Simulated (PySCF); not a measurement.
Dipole response of At⁺ (astatine, charge +1)

[Xe] 4f14 5d10 6s2 6p3 7s1, high-spin 5S determinant (an excited configuration). All numbers are calculated (PySCF 2.14, scalar relativity through the core potential, in aug-cc-pVQZ-PP with ECP60MDF). Coupled (time-dependent) response in atomic units; α is the mean over directions.

| method | mean α (bohr³) | C₆ (like pair) | S(−4) |
| --- | --- | --- | --- |
| UHF | 189.1 | 2649 | 23990 |
| PBE | 145.3 | 1860 | 13780 |
| PBE0 | 156.9 | 2058 | 16220 |

S(−4) is the Cauchy moment in α(ω) = α(0) + S(−4) ω² + …

α(iu) at PBE:

| u (hartree) | α(iu) (bohr³) |
| --- | --- |
| 0 | 145.3 |
| 0.0500 | 118.1 |
| 0.100 | 78.18 |
| 0.200 | 38.81 |
| 0.300 | 24.82 |
| 0.500 | 14.20 |
| 0.750 | 8.885 |
| 1.00 | 6.234 |
| 1.50 | 3.706 |
| 2.00 | 2.533 |
| 3.00 | 1.439 |
| 5.00 | 0.6502 |

A single London oscillator, α(iu) = α/(1 + u²/ω²), gives C₆ = (3/4) ω α². Matching the computed C₆ needs ω = 4 × 1860 / (3 × 145.3²) = 0.117 hartree.

For an ion, C₆ is the dispersion term alone; charge-induced terms of lower order in 1/R come first.

Energies and moments cover only the electrons outside the core potential. Spin-orbit coupling, which splits the p, d and f shells strongly at this Z, is absent. Spin-orbit coupling is strong in this species (close to jj coupling), so the high-spin LS determinant is a model state, not a physical level. The outer electron is Rydberg-like, and this basis confines it to a smaller radius and binds it less than a complete one would.
